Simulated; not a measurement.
Values are calculated unless marked as measured or tabulated.
Species: Cn I. Configuration: [Rn] 5f14 6d10 7s2 (a chosen configuration; the ground configuration is not known).

Level of theory: non-relativistic Kohn-Sham, BLYP, spin-polarised, spherical densities, point nucleus; relativity is left out, which matters for an element this heavy (a radial shooting solver on a logarithmic mesh with Libxc functionals).

Energy parts (hartree):
total: -40944.1110
kinetic: 40938.6080
electron-nucleus: -97050.6882
Hartree: 15769.6028
exchange-correlation: -601.6336

Orbitals (lengths in bohr, moments of r in powers of bohr):
orbital	occ.	eigenvalue (hartree)	<r>
1s	2	-5554.525	0.01348
2s	2	-1002.788	0.05603
2p	6	-976.4827	0.04714
3s	2	-270.0743	0.1374
3p	6	-256.6284	0.1297
3d	10	-231.4726	0.1116
4s	2	-76.05785	0.2836
4p	6	-69.42423	0.2805
4d	10	-56.94315	0.2714
4f	14	-39.34491	0.2498
5s	2	-18.48214	0.5541
5p	6	-15.57548	0.5669
5d	10	-10.28724	0.5976
5f	14	-3.51474	0.6799
6s	2	-2.88269	1.163
6p	6	-1.92410	1.264
6d	10	-0.44511	1.668
7s	2	-0.17723	3.403
7p	0	-0.05061	4.864

The highest occupied level is 7s at -4.823 eV. Virial ratio -V/T = 2.00013. The electron density at the nucleus is 1.021e+06 e/bohr^3.

Run on one thread of a shared host, so times are rough (Arm Neoverse V2): 0.29 s of CPU time, 0.29 s wall, 14 iterations on 2728 mesh points.
